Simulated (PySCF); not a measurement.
# Static response to an electric field

C₂H₉GeNOSi.
SMILES with atom numbers: `[CH3:1]/[N:2]=[CH:3]\[SiH2:4][O:5][GeH3:6]` (hydrogens: H7, H8, H9 on C1; H10 on C3; H11, H12 on Si4; H13, H14, H15 on Ge6)

Structure used (PBE0-D3(BJ)/def2-SVP), in Å, numbered top down from 1:
```xyz
15
C2H9GeNOSi angstrom
C     -2.866   -0.303   -0.225
N     -2.077    0.895   -0.229
C     -0.825    0.816   -0.426
Si     0.270   -0.718   -0.731
O      1.830   -0.181   -0.870
Ge     3.063    0.519    0.204
H     -3.649   -0.223   -0.997
H     -2.304   -1.245   -0.397
H     -3.394   -0.387    0.740
H     -0.278    1.779   -0.425
H     -0.099   -1.404   -2.004
H      0.140   -1.693    0.401
H      3.553   -0.583    1.161
H      4.186    1.012   -0.718
H      2.430    1.681    0.992
```

Level: wB97X-D/def2-SVPD (PySCF), static field, nuclei fixed, core orbitals frozen in the response. The polarisability tensor in these axes (au):

```
x   115.80   2.82  -0.46
y     2.82  85.17   1.57
z    -0.46   1.57  76.51
```

Question: Give the principal values, the mean and the anisotropy Δα = √{½[(α1 − α2)² + (α2 − α3)² + (α1 − α3)²]}.

Answer: Principal values 76.21, 85.21 and 116.06 au; mean 92.49 au = 13.71 Å³ = 15.25 × 10⁻⁴⁰ C²·m²/J; Δα = 36.20 au (39 % of the mean).

Question: What is the dipole moment, and where does it point?

Answer: (1.14, -0.76, 0.73) D, 1.55 D in size, pointing from the negative to the positive side. Measured along this direction, the outermost atoms are H7 at the negative end and H13 at the positive end.

Question: Rayleigh depolarisation ratio (linearly polarised light, static tensor)?

Answer: ρ = 3Δα²/(45ᾱ² + 4Δα²) = 3932.3/(384980 + 5243.1) = 0.0101.

Question: Along which axes do the principal values lie, and how far do the nuclei extend along each?

Answer: Largest value along (1.00, 0.09, -0.01), where the nuclei span 7.91 Å; middle along (-0.09, 0.98, 0.18), 3.42 Å; least along (0.02, -0.18, 0.98), 3.05 Å. The response follows the extents in order.

Question: Estimate the molar refractivity from the static electronic polarisability.

Answer: Lorentz–Lorenz: R = (4π/3)N_A α = 2.5225 cm³/(mol·Å³) × 13.71 Å³ = 34.6 cm³/mol, in the limit of long wavelengths.

Question: Find the Langevin capture rate constant for O2+ (31.990 u) meeting this molecule (164.967 u), k = 2.342 × 10⁻⁹ cm³/s × √(α in Å³ / reduced mass in u).

Answer: The reduced mass is 26.79 u, so k = 1.68 × 10⁻⁹ cm³/s. The formula leaves out the permanent dipole, which adds to the capture rate.

Question: In a dilute gas of rigid molecules at 400 K, how does the orientational term μ²/3kT compare with the electronic polarisability?

Answer: In Gaussian units μ²/3kT = 14.46 Å³ against 13.71 Å³, a ratio of 1.06; the Debye molar polarisation (4π/3)N_A(α + μ²/3kT) is 71.1 cm³/mol, leaving out the vibrational part.

Geometry: PBE0-D3(BJ)/def2-SVP, one conformer, isolated molecule. The calculation is non-relativistic, for germanium too.

Timing: the TDDFT wB97X-D/def2-SVPD run behind this (15 atoms in its input) took 58 s of wall time on one thread of AMD EPYC 9R45, with a peak memory of 0.99 GiB. The host was shared with other jobs, which can slow a run.
